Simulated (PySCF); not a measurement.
C6H15PSSi.
Numbering: `[CH3:1][Si:2]1([CH3:3])[CH2:4][CH2:5][PH:6](=[S:7])[CH2:8][CH2:9]1`

Structure used (GFN2-xTB), in Å, numbered top down from 1:
```
atom  x, y, z in Å
C1    -1.8037   -0.6935    1.2649
Si2   -0.9590    0.1325   -0.2322
C3    -2.2387    0.8241   -1.4564
C4     0.1474   -1.1430   -1.1286
C5     1.3546   -1.5375   -0.2892
P6     2.4174   -0.1162    0.1663
S7     4.1041   -0.5839    0.9826
C8     1.3755    1.0338    1.1400
C9     0.1691    1.5531    0.3707
H10   -2.4281    0.0152    1.8009
H11   -1.0814   -1.0926    1.9716
H12   -2.4410   -1.5146    0.9500
H13   -1.7701    1.2984   -2.3124
H14   -2.8824    0.0352   -1.8293
H15   -2.8717    1.5625   -0.9771
H16    0.4997   -0.7292   -2.0753
H17   -0.4188   -2.0423   -1.3758
H18    2.0038   -2.2489   -0.8139
H19    1.0567   -2.0119    0.6525
H20    2.5025    0.5644   -1.0599
H21    1.0778    0.4883    2.0424
H22    2.0370    1.8470    1.4621
H23   -0.3846    2.2442    1.0080
H24    0.5220    2.1347   -0.4828
```

Definitions: NICS(0) = −σiso at the ring centroid; NICS(1) = −σiso and NICS(1)zz = −σzz at ±1 Å along the ring normal z. Level: GIAO PBE0/pcSseg-1 (PySCF, non-relativistic, gas phase) on the GFN2-xTB geometry, one conformer.

Ring bond lengths (Å), with Mayer bond orders in brackets: Si2–C4 1.912 (0.89), C4–C5 1.522 (1.02), C5–P6 1.832 (0.89), P6–C8 1.832 (0.89), C8–C9 1.522 (1.02), C9–Si2 1.912 (0.89).

Q: Give the NICS values of each ring in ppm.

A: 
```json
{"ring": "Si2–C4–C5–P6–C8–C9", "type": "6-membered ring with P and Si; formal bonds all single", "NICS(0)": "-2.5", "NICS(1), two faces": "-2.6 / -1.8", "NICS(1)zz, two faces": "4.1 / 4.5", "rms pucker (Å)": "0.27", "centre to ring atoms, mean (Å)": "1.69"}
```

Q: What do they say, and how far can they be read as aromaticity?

A: 
- Si2–C4–C5–P6–C8–C9: mean NICS(1)zz 4.3 ppm, deshielded. Si2, C4, C5, P6, C8, C9 have four or more neighbours; no verdict on aromaticity is drawn.

Q: What is the mean of the two in-plane components of NICS at the second NICS(1) probe listed for ring Si2–C4–C5–P6–C8–C9, 1 Å off the ring?

A: The isotropic value is a third of the trace: (3 × -1.8 − (4.5))/2 = -5.0 ppm.

Q: How shielded are the nuclei of the rings and their hydrogens (means over atoms taken as equivalent)?

A: 
```csv
atoms,environment,σ isotropic (ppm),"principal values of the symmetric part, first atom (ppm)"
Si2,four-coordinate silicon,356.8,"339.5, 349.6, 381.5"
C4 (×2),sp3 carbon bound to silicon,173.6,"168.2, 172.4, 180.3"
C5 (×2),sp3 carbon bound to phosphorus,152.1,"132.3, 146.5, 177.3"
P6,"phosphorus bonded to 2 C, S and H",306.9,"235.5, 251.3, 433.9"
H16 (×2),methylene hydrogen,30.87,"26.6, 30.0, 36.0"
H17 (×2),methylene hydrogen,30.71,"25.6, 28.8, 37.8"
H18 (×2),methylene hydrogen,29.33,"23.5, 29.0, 35.4"
H19 (×2),methylene hydrogen,29.86,"26.7, 30.5, 32.4"
H20,P–H hydrogen,25.11,"20.5, 24.8, 30.0"
```

The run took 77 s on an Arm Neoverse V1 with one thread (shared host). This is the whole shielding run at PBE0/pcSseg-1, SCF included.
